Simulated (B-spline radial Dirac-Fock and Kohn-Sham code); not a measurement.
**Elastic scattering of 18.8 keV electrons by atomic meitnerium**

Model: relativistic (Dirac) partial waves in the static field of the Dirac-Fock atom with Furness-McCarthy exchange, without polarisation or absorption potentials. Program: an atomic code on a B-spline grid.

```csv
θ (°),dσ/dΩ (a₀²/sr),Sherman function
0,448,0.000
10,2.33,-0.001
20,0.303,0.014
30,0.0903,0.011
40,0.0409,-0.057
50,0.0231,-0.101
60,0.0145,-0.031
70,0.00939,0.144
80,0.00604,0.344
90,0.00388,0.436
100,0.00274,0.229
110,0.00252,-0.245
120,0.00307,-0.544
130,0.00415,-0.557
140,0.00551,-0.453
150,0.00688,-0.328
160,0.00804,-0.210
170,0.00880,-0.102
180,0.00907,0.000
```

The total elastic cross section is 2.87 a₀², the first transport cross section 0.0992 a₀² and the second, weighted with (3/2) sin²θ, 0.162 a₀². The mean deflection is ⟨1 − cos θ⟩ = 0.0346, and 0.92 % of the collisions scatter beyond 90°.

On this grid of angles the cross section has a minimum near 110°.

Values without a named source are computed, but for edge energies of neutral atoms, which are taken from tables.
